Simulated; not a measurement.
Reactions of C2H3NSe, SMILES `N#CC[SeH]`.

Calculated with an electronic-structure code (gas phase, PBE0-D4/def2-TZVP geometries, no zero-point term in ΔE). CBS: MP2 limit from def2 TZ/QZ plus the TZ coupled-cluster correction, frozen cores. This one scheme is used for every species. Functionals use def2-TZVPP. B3LYP here is the variant with VWN-RPA as its local correlation; programs differ in this. For Se outer-core shells are correlated without core-valence functions, which leaves a few kJ/mol of doubt a bond. Scalar relativity is left out up to krypton. Each species was taken in one conformer, which may not be the lowest.

| reaction | CCSD(T)/CBS(def2) (kJ/mol) |
| --- | --- |
| `N#CC[SeH]` + `CO[SiH3]` → `CO[SiH2][SeH]` + `CC#N` | -133 |
| `N#CC[SeH]` + `C1OCS1` → `[SeH]C1OCS1` + `CC#N` | -35 |
| `N#CC[SeH]` + CH₃SH → `CSC[SeH]` + `C#N` | 13 |
| `N#CC[SeH]` + `CO[SiH2]F` → `F[SiH2]OC[SeH]` + `CC#N` | ? |
| `N#CC[SeH]` + `CC(C)C` → `CC(C)(C)C#N` + `C[SeH]` | -24 |
| `N#CC[SeH]` + SiH₄ → `[SiH3][SeH]` + `CC#N` | ? |
| `N#CC[SeH]` + H₂O → `OC[SeH]` + `C#N` | 66 |

Task: Fill in the missing values. (An estimate is asked.)

Result: the program gave: `N#CC[SeH]` + `CO[SiH2]F` → `F[SiH2]OC[SeH]` + `CC#N`: -26.2 kJ/mol; `N#CC[SeH]` + SiH₄ → `[SiH3][SeH]` + `CC#N`: -124.6 kJ/mol.

Largest T1 diagnostic: 0.014, for `C#N`.

Wall times of runs on species here: PBE0-D4/def2-TZVP vibrational analysis (16 runs), 0.8 s to 5.7 min each. They ran on 2 to 4 threads of various AMD EPYC, Arm Neoverse and Intel Xeon processors (where recorded), plus one NVIDIA H100 GPU for one of the runs. Some shared hosts and GPUs; development build.
